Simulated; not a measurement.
Coulomb parameter of the 5f shell of neutral protactinium in the model configuration [Rn] 5f1 6d1 7s2 7p1, as a second difference U = [E(n + 0.5) + E(n - 0.5) - 2 E(n)] / (0.5)^2 with all orbitals relaxed. "Bare": the charge of the atom changes with n. "Screened": the 7p shell takes up the change at fixed total charge, which measures U(5f,5f) + U(7p,7p) - 2 U(5f,7p). Method: scalar-relativistic Kohn-Sham, LDA (Slater exchange, Perdew-Wang correlation), spin-unpolarised, spherical densities, finite nucleus; Fermi nuclear charge, rms radius 5.6995 fm; computed with a radial shooting solver on a logarithmic mesh with Libxc functionals.

case                      configuration  E - E(n) (eV)
start              [Rn] 5f1 6d1 7s2 7p1          0.000
bare +0.5        [Rn] 5f1.5 6d1 7s2 7p1         -2.731
bare -0.5        [Rn] 5f0.5 6d1 7s2 7p1          5.255
screened +0.5  [Rn] 5f1.5 6d1 7s2 7p0.5         -2.275
screened -0.5  [Rn] 5f0.5 6d1 7s2 7p1.5          3.488

U(bare) = 10.095 eV, U(screened by 7p) = 4.851 eV, against the Slater integral F0(5f,5f) = 17.055 eV with frozen orbitals. The step up makes a negative ion, whose loosely bound charge lowers the bare value.

Cost: 5 timed runs behind this took 0.25 to 0.38 s of wall time each (median 0.27 s), on one thread (processor not recorded).
